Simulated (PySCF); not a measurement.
Species: C₂H₅BN (charge -1).
SMILES with atom numbers: `[CH3:1][BH2-:2][C:3]#[N:4]`

Lines to be assigned: B 1s: 188.89 eV; C 1s: 285.03 (area 1), 285.88 (area 1) eV; N 1s: 398.90 eV.

Theory: PySCF, delta-SCF UKS SCAN, pcX-2 on the ionised atom, pcseg-1 elsewhere, spin-free X2C. Isolated species at its PBE0-D3(BJ)/def2-SVP geometry, gas phase. The geometry's basis has no diffuse functions, a weakness for an anion.

Task: Order the carbon atoms by C 1s binding energy.

Result: 285.03 eV: C1 (sp3 carbon bound to boron); 285.88 eV: C3 (cyano carbon). The listed C 1s values span 0.85 eV, from C1 (bonded to 3 H and B) to C3 (bonded to N (triple bond) and B).

Bonded neighbours of each site: C1: 3 H and B; B2: 2 C and 2 H; C3: N (triple bond) and B; N4: C (triple bond).

Task: Which effective nuclear charge Zeff reproduces each element's mean 1s value in the hydrogen-like formula E = 13.606 eV × Zeff²?

Result: B (Z = 5): mean 188.9 eV, Zeff = 3.73, Z − Zeff = 1.27; C (Z = 6): mean 285.5 eV, Zeff = 4.58, Z − Zeff = 1.42; N (Z = 7): mean 398.9 eV, Zeff = 5.41, Z − Zeff = 1.59. Means run over the listed sites, weighted by atom count.

The species carries charge -1, so core ionisation leaves a neutral species. The basis sets have no added diffuse functions.

The run took 11 s wall on one thread, Arm Neoverse V2, on a shared host.
